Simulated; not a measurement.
Reactions of BH₄NOTe, SMILES `NB(O)[TeH]`.

Calculated with an electronic-structure code (gas phase, PBE0-D4/def2-TZVP geometries, no zero-point term in ΔE). CBS: MP2 limit from def2 TZ/QZ plus the TZ coupled-cluster correction, frozen cores. This one scheme is used for every species. def2 core potentials past Kr. For Se, Te outer-core shells are correlated without core-valence functions, which leaves a few kJ/mol of doubt a bond. Scalar relativity is left out up to krypton. Each species was taken in one conformer, which may not be the lowest.

| reaction | MP2/CBS(def2) (kJ/mol) | CCSD(T)/CBS(def2) (kJ/mol) |
| --- | --- | --- |
| `NB(O)[TeH]` + `FCCl` → `FC(Cl)[TeH]` + `NBO` | 85 | 83 |
| `NB(O)[TeH]` + `NCF` → `NB(O)NCF` + H₂Te | -31 | -39 |
| `NB(O)[TeH]` + H₂O → `NB(O)O` + H₂Te | -62 | -71 |
| `NB(O)[TeH]` + CH₃OH → `COB(N)O` + H₂Te | -72 | -80 |
| `NB(O)[TeH]` + H–F → `NB(O)F` + H₂Te | -81 | -92 |
| `NB(O)[TeH]` + `COC=S` → `COC(=S)[TeH]` + `NBO` | 48 | 54 |
| `NB(O)[TeH]` + H₂Se → `NB(O)[SeH]` + H₂Te | -6 | -8 |
| `NB(O)[TeH]` + CH₄ → `CB(N)[TeH]` + H₂O | 94 | 95 |

Largest T1 diagnostic: 0.017, for `COC=S`.

Wall-clock times of runs on species here (2 to 12 atoms): PBE0-D4/def2-TZVP relaxation (18 runs), 0.76 to 42 s each; PBE0-D4/def2-TZVP vibrational analysis (17 runs), 0.8 s to 2.7 min each. They ran on 2 to 4 threads of various AMD EPYC, Arm Neoverse and Intel Xeon processors (where recorded). Some hosts were shared, and the program was a development build.
